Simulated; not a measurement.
These are the eigenvalues of the occupied orbitals of an atom or ion with whole-number occupations (eV). Method: Dirac Kohn-Sham, PBE, spin-unpolarised, spherical densities, finite nucleus; Fermi nuclear charge, rms radius of each element as measured or else 0.836 A^(1/3) + 0.57 fm; computed with a radial shooting solver on a logarithmic mesh with Libxc functionals.

orbital  eigenvalue
1s1/2     -118740.7
2s1/2     -22274.46
2p1/2     -21510.43
2p3/2     -17471.83
3s1/2     -5647.801
3p1/2     -5294.825
3p3/2     -4361.700
3d3/2     -3795.963
3d5/2     -3607.702
4s1/2     -1453.209
4p1/2     -1292.567
4p3/2     -1047.971
4d3/2     -790.4236
4d5/2     -745.5678
4f5/2     -406.9687
4f7/2     -395.1701
5s1/2     -329.3458
5p1/2     -266.3123
5p3/2     -207.7014
5d3/2     -114.9443
5d5/2     -106.2220
6s1/2      -55.3939
6p1/2      -37.0911
6p3/2      -27.5547
5f5/2      -10.4471
7s1/2       -9.3539
6d3/2       -8.1424

Which element is it, and in what charge state? The configuration may be excited. Open shells, if any, fill j = l - 1/2 first.

Answer. Z = 93, neptunium, charge +1: Np+ in [Rn] 5f4 6d1 7s1. The list shows which subshells hold electrons but not how many an open one holds; the 1s level, -4363.6 hartree, gives Z - s = 93.4 by -(Z - s)^2/2, which with screening and relativity narrows Z to a few neighbours, and the depths of the outer levels then fix element, charge and occupations together.

Run time: the run behind this needed 0.2 s of wall time on one thread of Arm Neoverse V2. The host was shared with other jobs.
